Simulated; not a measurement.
`F[Si](Cl)(Cl)[GeH3]` + `N=CS` → `N=[C](S)[GeH3]` + `F[SiH](Cl)Cl`  (formal exchange of groups at a Ge–Si bond)

Calculated with an electronic-structure code (gas phase, PBE0-D4/def2-TZVP geometries, no zero-point term in ΔE). CCSD(T)/CBS is the MP2 limit (def2-TZVPP, def2-QZVPP) plus CCSD(T) − MP2 in def2-TZVPP, frozen cores. This one scheme is used for every species. DFT in def2-TZVPP. B3LYP here is the variant with VWN-RPA as its local correlation; programs differ in this. For Ge outer-core shells are correlated without core-valence functions, which leaves a few kJ/mol of doubt a bond. Scalar relativity is left out up to krypton. Each species was taken in one conformer, which may not be the lowest.

CCSD(T)/CBS gives +0.29 eV.

(1) Another level gave +0.41 eV. Which?
A. CCSD/def2-TZVPP
B. B3LYP-D4/def2-TZVPP
C. PBE/def2-TZVPP
D. SCS-MP2/def2-TZVPP

Largest T1 diagnostic among the species: 0.014.

Answers

(1) C. PBE 0.41, CCSD/def2-TZVPP 0.28, B3LYP-D4 0.36, SCS-MP2/def2-TZVPP 0.22 eV.

CCSD(T)/CBS has its own doubt, a few kJ/mol and more with outer-core shells, so smaller differences from it don't rank the levels.

Wall times of runs on species here (5 to 9 atoms): PBE0-D4/def2-TZVPP single point (4 runs), 1.2 to 3.6 s each; PBE0-D4/def2-TZVP vibrational analysis (2 runs), 53 s to 2.1 min each. They ran on 2 to 4 threads of AMD EPYC 7R13 or Arm Neoverse V2 (where recorded). Some hosts were shared, and the program was a development build.
